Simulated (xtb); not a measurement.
xtb input (GFN2-xTB):

```bash
xtb mol.xyz --gfn 2 --ohess tight --chrg 0 --uhf 2
```
mol.xyz:
```
8

B     -0.80708305     0.11199805    -0.00986697
N      0.83896122    -0.10137015     0.00499760
H     -1.24112743    -0.59801039    -0.83344377
H     -1.00876300     1.23434603    -0.29982222
H     -1.23435777    -0.17335502     1.05168373
H      1.01274246    -1.09041146     0.26611496
H      1.17765528     0.53154629     0.71136307
H      1.17757250     0.06121528    -0.92304825
```

End of the output (this is the triplet, not the singlet ground state of ammonia borane; the B–N bond breaks during the optimisation, so the values belong to a loose BH3···NH3 pair, with one small imaginary frequency left):

```
   temp. (K)  partition function   enthalpy   heat capacity  entropy
                                   cal/mol     cal/K/mol   cal/K/mol   J/K/mol
 298.15  VIB   8.10                 1735.506     11.226      9.974
         ROT  0.137E+05              888.752      2.981     21.914
         INT  0.111E+06             2624.259     14.207     31.888
         TR   0.166E+27             1481.254      4.968     36.198
         TOT                        4105.5128    19.1751    68.0856   284.8702

       T/K    H(0)-H(T)+PV         H(T)/Eh          T*S/Eh         G(T)/Eh
   ------------------------------------------------------------------------
    298.15    0.654255E-02    0.633962E-01    0.323497E-01    0.310466E-01
   ------------------------------------------------------------------------

         :::::::::::::::::::::::::::::::::::::::::::::::::::::
         ::                  THERMODYNAMIC                  ::
         :::::::::::::::::::::::::::::::::::::::::::::::::::::
         :: total free energy          -6.978501834105 Eh   ::
         ::.................................................::
         :: total energy               -7.009548388472 Eh   ::
         :: zero point energy           0.056853675780 Eh   ::
         :: G(RRHO) w/o ZPVE           -0.025807121413 Eh   ::
         :: G(RRHO) contrib.            0.031046554367 Eh   ::
         :::::::::::::::::::::::::::::::::::::::::::::::::::::
imag cut-off (cm-1) :    5.00
 found            1  significant imaginary frequency
 writing imag mode distorted coords to xtbhess.xyz
 for further optimization.

optimized geometry written to: xtbopt.xyz

           -------------------------------------------------
          | TOTAL ENERGY               -7.009548388472 Eh   |
          | TOTAL ENTHALPY             -6.946152161648 Eh   |
          | TOTAL FREE ENERGY          -6.978501834105 Eh   |
          | GRADIENT NORM               0.000498976044 Eh/α |
          | HOMO-LUMO GAP               5.679833739313 eV   |
           -------------------------------------------------
Note: The following floating-point exceptions are signalling: IEEE_UNDERFLOW_FLAG IEEE_DENORMAL
normal termination of xtb

------------------------------------------------------------------------
------------------------------------------------------------------------
 total:
 SCF:
 ANC optimizer:
 analytical hessian:
```
